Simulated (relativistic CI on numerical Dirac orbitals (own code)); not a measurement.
**Rn²¹⁺: computed level list**

Method of calculation: Dirac-Coulomb-Breit CI, KLI orbitals optimised for each configuration, model QED (radiative potential, 1s self-energy scaled to tabulated hydrogen-like ionisation energies), unscaled Slater integrals (own radial code, finite nucleus).

Configurations in the expansion (outside the closed core [Kr] 4d10): 4f14.5s2.5p3, 4f14.5s.5p4, 4f14.5s2.5p2.5d, 4f14.5s.5p3.5d, 4f14.5s2.5p2.5f, 4f13.5s2.5p4, 4f14.5s.5p3.5f, 4f14.5s2.5p2.5g, 4f14.5p4.5d, 4f14.5s2.5p2.6s, 4f14.5p5, 4f13.5p6, 4f14.5s2.5p.5d2, 4f14.5s2.5d3, 4f14.5s.5p.5d3, 4f14.5s2.5d2.5f, 4f14.5s.5p.5d2.5f, 4f14.5s2.5p.5f2, 4f14.5s2.5d.5f2, 4f14.5s.5p.5d.5f2, 4f14.5s2.5f3, 4f14.5s.5p.5f3. Double excitations out of closed p, d and f shells are left out; levels of such configurations are missing from the list, as are those of other unlisted configurations, and high levels can miss mixing partners. These lack a partner that the ground configuration has and come out too high: 4f14.5s2.5p2.5g, 4f14.5s2.5p2.6s.

The lowest level is 4f14.5s2.5p3 2P°_3/2, with 46 % of that term; Hund's rules for 4f14.5s2.5p3 give 4S° with J = 3/2, of which the calculation keeps J, while another term leads.

| No. | Configuration | Term | J | E (eV) | % | Next component (%) | Landé g | jj configuration (%) |
| --- | --- | --- | --- | --- | --- | --- | --- | --- |
| 1 | 4f14.5s2.5p3 | 2P° | 3/2 | 0.000 | 46 | 28 4S° | 1.378 | 5p3/2 (99) |
| 2 | 4f14.5s2.5p3 | 4S° | 3/2 | 37.888 | 54 | 45 2D° | 1.452 | 5p1/2 5p3/2^2 (99) |
| 3 | 4f14.5s2.5p3 | 2D° | 5/2 | 40.914 | 99 | 1 4f14.5s.5p3.5d 2D° | 1.198 | 5p1/2 5p3/2^2 (99) |
| 4 | 4f14.5s2.5p3 | 2P° | 1/2 | 44.727 | 99 | 1 4f14.5s2.5p.5d2 2P° | 0.663 | 5p1/2 5p3/2^2 (99) |
| 5 | 4f14.5s2.5p3 | 2P° | 3/2 | 83.193 | 53 | 28 2D° | 1.300 | 5p3/2^3 (98) |
| 6 | 4f14.5s2.5p2.5d | 2D | 3/2 | 84.236 | 36 | 34 4F | 0.804 | 5p1/2^2 5d3/2 (94) |
| 7 | 4f14.5s.5p4 | 4P | 5/2 | 89.780 | 51 | 17 2D | 1.432 | 5s 5p3/2^2 (68) |
| 8 | 4f14.5s.5p4 | 4P | 5/2 | 98.142 | 21 | 20 4f14.5s2.5p2.5d 2D | 1.259 | 5p1/2^2 5d5/2 (67) |
| 9 | 4f14.5s.5p4 | 2S | 1/2 | 101.270 | 54 | 34 4P | 2.154 | 5s 5p3/2^2 (91) |
| 10 | 4f14.5s.5p4 | 2P | 3/2 | 102.306 | 33 | 33 2D | 1.157 | 5s 5p3/2^2 (82) |
| 11 | 4f14.5s2.5p2.5d | 4F | 3/2 | 122.685 | 33 | 28 4D | 0.933 | 5p1/2 5p3/2 5d3/2 (92) |
| 12 | 4f14.5s2.5p2.5d | 4F | 5/2 | 122.723 | 46 | 45 2F | 0.973 | 5p1/2 5p3/2 5d3/2 (96) |
| 13 | 4f14.5s2.5p2.5d | 4D | 1/2 | 122.939 | 77 | 15 2P | 0.243 | 5p1/2 5p3/2 5d3/2 (97) |
| 14 | 4f14.5s2.5p2.5d | 2G | 7/2 | 125.574 | 43 | 28 4F | 1.064 | 5p1/2 5p3/2 5d3/2 (93) |
| 15 | 4f14.5s.5p4 | 4P | 3/2 | 127.826 | 43 | 25 4f14.5s2.5p2.5d 2P | 1.507 | 5s 5p1/2 5p3/2^3 (50) |
| 16 | 4f14.5s2.5p2.5d | 4D | 7/2 | 129.893 | 49 | 34 4F | 1.313 | 5p1/2 5p3/2 5d5/2 (99) |
| 17 | 4f14.5s2.5p2.5d | 2D | 5/2 | 130.651 | 25 | 25 2F | 1.182 | 5p1/2 5p3/2 5d5/2 (65) |
| 18 | 4f14.5s2.5p2.5d | 2G | 9/2 | 132.951 | 58 | 41 4F | 1.202 | 5p1/2 5p3/2 5d5/2 (99) |
| 19 | 4f14.5s2.5p2.5d | 2D | 5/2 | 133.549 | 32 | 28 4P | 1.268 | 5p1/2 5p3/2 5d3/2 (74) |
| 20 | 4f14.5s2.5p2.5d | 2D | 3/2 | 134.154 | 31 | 26 2P | 1.198 | 5p1/2 5p3/2 5d3/2 (82) |
| 21 | 4f14.5s2.5p2.5d | 2P | 1/2 | 134.393 | 40 | 31 4P | 1.481 | 5p1/2 5p3/2 5d3/2 (79) |
| 22 | 4f14.5s2.5p2.5d | 4D | 3/2 | 138.787 | 26 | 22 4f14.5s.5p4 2D | 1.194 | 5p1/2 5p3/2 5d5/2 (48) |
| 23 | 4f14.5s2.5p2.5d | 2S | 1/2 | 140.819 | 36 | 19 4f14.5s.5p4 4P | 1.658 | 5p1/2 5p3/2 5d5/2 (52) |
| 24 | 4f14.5s2.5p2.5d | 2F | 7/2 | 140.844 | 47 | 30 2G | 1.100 | 5p1/2 5p3/2 5d5/2 (88) |
| 25 | 4f14.5s2.5p2.5d | 2F | 5/2 | 141.000 | 33 | 20 4D | 1.181 | 5p1/2 5p3/2 5d5/2 (56) |
| 26 | 4f14.5s2.5p2.5d | 2D | 3/2 | 143.228 | 38 | 37 2P | 1.133 | 5p1/2 5p3/2 5d5/2 (79) |
| 27 | 4f14.5s2.5p2.5d | 2D | 5/2 | 144.401 | 33 | 33 4f14.5s.5p4 2D | 1.254 | 5p1/2 5p3/2 5d5/2 (56) |
| 28 | 4f14.5s.5p4 | 2P | 3/2 | 148.032 | 37 | 26 2D | 1.087 | 5s 5p1/2 5p3/2^3 (67) |
| 29 | 4f14.5s2.5p2.5d | 2P | 1/2 | 149.543 | 42 | 29 4f14.5s.5p4 2P | 1.145 | 5s 5p1/2 5p3/2^3 (44) |
| 30 | 4f13.5s2.5p4 | 4G° | 11/2 | 149.905 | 73 | 27 2H° | 1.221 | 4f7/2^7 5p3/2^2 (100) |
| 31 | 4f13.5s2.5p4 | 2G° | 9/2 | 149.952 | 49 | 38 4F° | 1.197 | 4f7/2^7 5p3/2^2 (100) |
| 32 | 4f13.5s2.5p4 | 2F° | 7/2 | 150.315 | 46 | 28 4D° | 1.194 | 4f7/2^7 5p3/2^2 (98) |
| 33 | 4f13.5s2.5p4 | 2D° | 3/2 | 150.380 | 63 | 21 2P° | 0.943 | 4f7/2^7 5p3/2^2 (99) |
| 34 | 4f13.5s2.5p4 | 2D° | 5/2 | 151.251 | 46 | 25 4D° | 1.142 | 4f7/2^7 5p3/2^2 (99) |
| 35 | 4f13.5s2.5p4 | 2F° | 7/2 | 155.734 | 70 | 13 4F° | 1.126 | 4f7/2^7 5p3/2^2 (94) |
| 36 | 4f13.5s2.5p4 | 2F° | 5/2 | 156.658 | 34 | 21 4D° | 1.006 | 4f5/2^5 4f7/2^8 5p3/2^2 (100) |
| 37 | 4f13.5s2.5p4 | 4D° | 3/2 | 157.269 | 50 | 28 2D° | 0.947 | 4f5/2^5 4f7/2^8 5p3/2^2 (99) |
| 38 | 4f13.5s2.5p4 | 4D° | 1/2 | 157.380 | 75 | 25 2P° | 0.156 | 4f5/2^5 4f7/2^8 5p3/2^2 (99) |
| 39 | 4f13.5s2.5p4 | 2G° | 9/2 | 157.787 | 42 | 30 4G° | 1.076 | 4f5/2^5 4f7/2^8 5p3/2^2 (100) |
| 40 | 4f13.5s2.5p4 | 2G° | 7/2 | 158.175 | 39 | 29 4F° | 1.050 | 4f5/2^5 4f7/2^8 5p3/2^2 (93) |
| 41 | 4f13.5s2.5p4 | 2F° | 5/2 | 163.235 | 69 | 21 4F° | 0.868 | 4f5/2^5 4f7/2^8 5p3/2^2 (98) |
| 42 | 4f14.5s2.5p2.5d | 4P | 1/2 | 171.953 | 44 | 18 2S | 1.853 | 5p3/2^2 5d3/2 (78) |
| 43 | 4f14.5s2.5p2.5d | 2F | 7/2 | 172.095 | 43 | 42 4D | 1.275 | 5p3/2^2 5d5/2 (84) |
| 44 | 4f14.5s2.5p2.5d | 2D | 3/2 | 172.110 | 35 | 26 4P | 1.175 | 5p3/2^2 5d3/2 (89) |
| 45 | 4f14.5s2.5p2.5d | 2D | 5/2 | 172.255 | 29 | 22 2F | 1.205 | 5p3/2^2 5d3/2 (84) |

Energies count from the lowest computed level; ° marks odd parity. Filled j subshells are mostly left out of the jj labels.

The mean weight of the leading LS term, summed over parents, in these 45 levels is 47 %, and that of the leading jj configuration (from the same eigenvectors) 85 %, so jj coupling describes them better and the LS labels are nominal.

At this charge energies of transitions that change n are usually good to better than 1 %, and those within a shell (Δn = 0) to a few per cent.

LS names give the leading component of a level, which can be under half, so a name can repeat, a term be missing and a line seem to break the LS rules.

The run behind this took 5.9 s (wall time) on one thread of Arm Neoverse N1. The host was shared with other jobs.
